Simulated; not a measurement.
Reactions of FH3OSi, SMILES `O[SiH2]F`.

Isolated molecules relaxed with PBE0-D4/def2-TZVP; ΔE leaves out vibrations. CCSD(T)/CBS is the MP2 limit (def2-TZVPP, def2-QZVPP) plus CCSD(T) − MP2 in def2-TZVPP, frozen cores. This one scheme is used for every species. Elements past krypton have def2 core potentials. For I outer-core shells are correlated without core-valence functions, which leaves a few kJ/mol of doubt a bond. Each species was taken in one conformer, which may not be the lowest. Close contacts that the SMILES don't draw, and that count in the energies: Cl···Al 2.53 Å in `[AlH2][CH2]C(Cl)Cl`.

| reaction | HF/CBS(def2) (kJ/mol) |
| --- | --- |
| `O[SiH2]F` + `[AlH2][CH2]C(Cl)Cl` → `F[SiH2][CH2][AlH2]` + `OC(Cl)Cl` | 130 |
| `O[SiH2]F` + HI → `O[SiH2]I` + H–F | 83 |
| `O[SiH2]F` + `N[SiH](O)O` → `O[SiH2]N[SiH](O)O` + H–F | 97 |
| `O[SiH2]F` + `C=C[SiH2]N` → `C=C[SiH2]N[SiH2]O` + H–F | 102 |
| `O[SiH2]F` + `CN[SiH3]` → `CN([SiH3])[SiH2]F` + H₂O | 51 |
| `O[SiH2]F` + `C=CC=C(F)F` → `O[SiH3]` + `F/C=C\C=C(F)F` | 238 |
| `O[SiH2]F` + `CC(O)=S` → `CC(=S)O[SiH2]O` + H–F | 96 |
| `O[SiH2]F` + `[AlH2][SH]` → `F[SiH2][S][AlH2]` + H₂O | 62 |
| `O[SiH2]F` + `BN[SiH3]` → `BN([SiH3])[SiH2]F` + H₂O | 67 |
| `O[SiH2]F` + `O[SiH](F)F` → `F[SiH2]O[SiH](F)F` + H₂O | -20 |

Problem. Give the CCSD(T)/CBS values in the same order. (Estimate.)

Solution. The calculation gave: 140, 58, 71, 75, 28, 236, 76, 38, 49, -18 kJ/mol.

Largest T1 diagnostic: 0.017, for `CC(O)=S`.

Wall times of runs on species here (2 to 13 atoms): CCSD(T)/def2-QZVPP single point (5 runs), 0.75 to 59 s each on 2 threads, plus one NVIDIA H100 GPU for one of the runs; PBE0-D4/def2-TZVP vibrational analysis (20 runs), 0.8 s to 5.3 min each on 2 to 4 threads, plus one NVIDIA H100 GPU for one of the runs. They ran on various AMD EPYC and Arm Neoverse processors (where recorded). Some hosts and some GPUs were shared with other jobs. The program was a development build.
